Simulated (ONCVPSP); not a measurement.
Scattering properties, ONCV potential for einsteinium

ONCVPSP 4.0.1 input, shortened (lines: element, Z, core and valence counts, functional; n l f; lmax; l rc ep ncon nbas qcut; lloc lpopt rc5 dvloc0; l nproj debl; icmod fcfact rcfact), PBE, scalar-relativistic:

```
  Es 99.00   13    4        4      upf
    1    0    2.00
    2    0    2.00
    2    1    6.00
    3    0    2.00
    3    1    6.00
    3    2   10.00
    4    0    2.00
    4    1    6.00
    4    2   10.00
    4    3   14.00
    5    0    2.00
    5    1    6.00
    5    2   10.00
    5    3   11.00
    6    0    2.00
    6    1    6.00
    7    0    0.50
    3
    0    2.10    0.00    4    7    6.10
    1    1.75    0.00    4    9    5.10
    2    2.20    0.20    4    8    3.60
    3    1.50    0.00    4    8   12.50
    3    5    1.50    0.00
    0    2    2.80
    1    2    2.30
    2    3    0.90
    3    0    1.50
    0    0.00    0.00
```

In the d channel the program set the typed energies aside and used 0.050, 0.950, 1.850 Ha.

The phase is arctan(r·R′/R) of the radial function R(r), unwrapped; energies in Ha, scanned from -4 to 5 Ha. A pole is an energy at which the radial function vanishes at the test radius. The pseudo phase is shifted by a multiple of π to meet the all-electron one at the reference energy, and phase errors are pseudo minus all-electron; the curves can meet again beyond the range given. Levels narrower than the energy grid can be missing from the lists of poles.

**Question.** For each channel, where are the poles, and over which energies does the pseudopotential scatter like the atom?

**Answer.**

```json
{"channel": "s", "radius (bohr)": "2.13", "reference energy (Ha)": "-0.46", "poles, all-electron": "-2.29, 3.80", "poles, pseudo": "-2.29, 3.70", "unbroken range about the reference energy with phases within 0.05 rad": "the whole range", "phase error 1 Ha above the reference energy (rad)": "-0.001"}
{"channel": "p", "radius (bohr)": "1.78", "reference energy (Ha)": "-1.29", "poles, all-electron": "0.43", "poles, pseudo": "0.43", "unbroken range about the reference energy with phases within 0.05 rad": "the whole range", "phase error 1 Ha above the reference energy (rad)": "+0.001"}
{"channel": "d", "radius (bohr)": "2.23", "reference energy (Ha)": "0.05", "poles, all-electron": "1.06", "poles, pseudo": "1.06, 4.80", "unbroken range about the reference energy with phases within 0.05 rad": "below 4.7", "phase error 1 Ha above the reference energy (rad)": "+0.000"}
{"channel": "f", "radius (bohr)": "1.52", "reference energy (Ha)": "-0.55", "poles, all-electron": "0.26", "poles, pseudo": "0.30", "unbroken range about the reference energy with phases within 0.05 rad": "below 1.8", "phase error 1 Ha above the reference energy (rad)": "+0.011"}
```

Note: ghosts flagged at negative energy: s at -234.2 eV, p at -11.0 eV; GHOST(+) flagged for d at 132.6 eV. A true bound ghost makes a file unfit for plane-wave use.

Phases in the s channel:

```
E (Ha)  all-electron  pseudo
 -3.98         1.271   1.271
 -3.74         1.235   1.235
 -3.50         1.180   1.180
 -3.26         1.077   1.077
 -3.02         0.805   0.805
 -2.78        -0.362  -0.362
 -2.54        -1.334  -1.334
 -2.30        -1.567  -1.567
 -2.06        -1.670  -1.670
 -1.82        -1.736  -1.736
 -1.58        -1.791  -1.791
 -1.34        -1.845  -1.845
 -1.10        -1.905  -1.905
 -0.86        -1.979  -1.979
 -0.62        -2.079  -2.079
 -0.38        -2.228  -2.228
 -0.14        -2.468  -2.468
  0.10        -2.861  -2.861
  0.34        -3.384  -3.385
  0.58        -3.828  -3.830
  0.82        -4.106  -4.108
  1.06        -4.274  -4.276
  1.30        -4.382  -4.383
  1.54        -4.456  -4.458
  1.78        -4.510  -4.512
  2.02        -4.552  -4.554
  2.26        -4.585  -4.587
  2.50        -4.612  -4.615
  2.74        -4.636  -4.639
  2.98        -4.656  -4.660
  3.22        -4.674  -4.678
  3.46        -4.691  -4.696
  3.70        -4.706  -4.713
  3.94        -4.721  -4.729
  4.18        -4.736  -4.745
  4.42        -4.750  -4.763
  4.66        -4.765  -4.782
  4.90        -4.780  -4.803
```

Cost: the ONCVPSP run behind this took 7.1 s of wall time on one thread (processor not recorded).
